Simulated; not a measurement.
Reactions of CH4AlNO (`N=C[O][AlH2]`).

Program: an electronic-structure code. Geometries: PBE0-D4/def2-TZVP. ΔE: electronic, gas phase. CBS: MP2 limit from def2 TZ/QZ plus the TZ coupled-cluster correction, frozen cores. This one scheme is used for every species, atoms too. Double bonds are as drawn, so ΔE can hold a change between cis and trans. DFT in def2-TZVPP. B3LYP here is the variant with VWN-RPA as its local correlation; programs differ in this. No spin–orbit coupling; open shells (•) take unrestricted orbitals. Spin–orbit coupling would lower the free atoms: a little for Al, C, O. Bonds to Se are less sure, by a few kJ/mol each and by 10 to 20 or more in all where they break to atoms, as the def2 sets lack core-valence functions. Scalar relativity is left out up to krypton. Each species was taken in one conformer, which may not be the lowest. Close contacts that the SMILES don't draw, and that count in the energies: S···Al 2.50 Å in `[AlH2][O]CS[SiH3]`.

| reaction | CCSD(T)/CBS(def2) (kJ/mol) |
| --- | --- |
| `N=C[O][AlH2]` → Al• + C• + 4 H• + N• + O• | ? |
| `N=C[O][AlH2]` + `OCS[SiH3]` → `[AlH2][O]CS[SiH3]` + `N=CO` | -39 |
| `N=C[O][AlH2]` + H–F → `N=CF` + `[OH][AlH2]` | 14 |
| `N=C[O][AlH2]` + `C[SiH2]N` → `C[SiH2][NH][AlH2]` + `N=CO` | ? |
| `N=C[O][AlH2]` + CH₃NH₂ → `C[NH][AlH2]` + `N=CO` | 23 |
| `N=C[O][AlH2]` + `O/C=N/[SiH3]` → `[AlH2][O]/C=N\[SiH3]` + `N=CO` | 2 |
| `N=C[O][AlH2]` + `CNC=O` → `CN(C=N)C=O` + `[OH][AlH2]` | -25 |
| `N=C[O][AlH2]` + `OP[SiH3]` → `O[P]([AlH2])[SiH3]` + `N=CO` | ? |
| `N=C[O][AlH2]` + `[SiH3][SeH]` → `[AlH2][Se][SiH3]` + `N=CO` | -14 |

(1) Fill in the missing values. (An estimate is asked.)

Largest T1 diagnostic: 0.018, for Al•.

Answers

(1) Computed: `N=C[O][AlH2]` → Al• + C• + 4 H• + N• + O•: +2873.3 kJ/mol; `N=C[O][AlH2]` + `C[SiH2]N` → `C[SiH2][NH][AlH2]` + `N=CO`: +10.5 kJ/mol; `N=C[O][AlH2]` + `OP[SiH3]` → `O[P]([AlH2])[SiH3]` + `N=CO`: +77.2 kJ/mol.

Wall-clock times of runs on species here (2 to 12 atoms): PBE0-D4/def2-TZVPP single point (19 runs), 0.15 to 6 s each on 2 to 4 threads; PBE0-D4/def2-TZVP relaxation (19 runs), 0.76 s to 1.9 min each on 2 to 4 threads; CCSD(T)/def2-TZVPP single point (19 runs), 0.25 s to 9.9 min each on 2 to 4 threads; PBE0-D4/def2-TZVP vibrational analysis (15 runs), 1.2 s to 3.7 min each on 2 threads. They ran on various AMD EPYC, Arm Neoverse and Intel Xeon processors (where recorded). Some hosts were shared with other jobs. The program was a development build.
